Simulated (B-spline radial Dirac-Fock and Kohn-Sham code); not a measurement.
**Photoelectron lines of Pa⁺ at 2000 eV**

System: the Pa⁺ ion, configuration 1s2 2s2 2p6 3s2 3p6 3d10 4s2 4p6 4d10 4f14 5s2 5p6 5d10 5f2 6s2 6p6 7s2.

Method: a relativistic central-field model (Hartree-Slater potential of the initial state, Latter tail, multipole expansion of the photon field, Dirac-Fock thresholds). Computed with a radial finite-basis atomic code. The asymmetry parameter β is from the dipole term alone. Kinetic energies are from the vacuum level. Open shells are spread statistically over j, without multiplet splitting.

```csv
subshell,electrons,binding (eV),kinetic (eV),σ (kb),β
N1 (4s),2,1405.0,595.0,19.9,1.62
N2 (4p1/2),2,1242.3,757.7,20.6,1.17
N3 (4p3/2),4,1025.2,974.8,72.2,1.21
N4 (4d3/2),4,764.8,1235.2,99.9,1.00
N5 (4d5/2),6,724.8,1275.2,146,1.19
N6 (4f5/2),6,380.7,1619.3,116,1.03
N7 (4f7/2),8,370.8,1629.2,146,1.04
O1 (5s),2,325.9,1674.1,6.35,1.72
O2 (5p1/2),2,261.2,1738.8,6.41,1.56
O3 (5p3/2),4,211.3,1788.7,18.4,1.48
O4 (5d3/2),4,113.6,1886.4,18.7,1.25
O5 (5d5/2),6,106.2,1893.8,26.7,1.37
O6 (5f5/2),0.86,13.17,1986.8,1.27,1.11
O7 (5f7/2),1.14,12.56,1987.4,1.58,1.11
P1 (6s),2,61.12,1938.9,1.37,1.73
P2 (6p1/2),2,40.30,1959.7,1.20,1.61
P3 (6p3/2),4,31.68,1968.3,3.09,1.51
Q1 (7s),2,11.00,1989.0,0.207,1.73
```

Branching ratios of the spin-orbit partners (statistical value in brackets): 4p 3.50 (2.00), 4d 1.46 (1.50), 4f 1.26 (1.33), 5p 2.87 (2.00), 5d 1.43 (1.50), 5f 1.24 (1.33), 6p 2.58 (2.00).
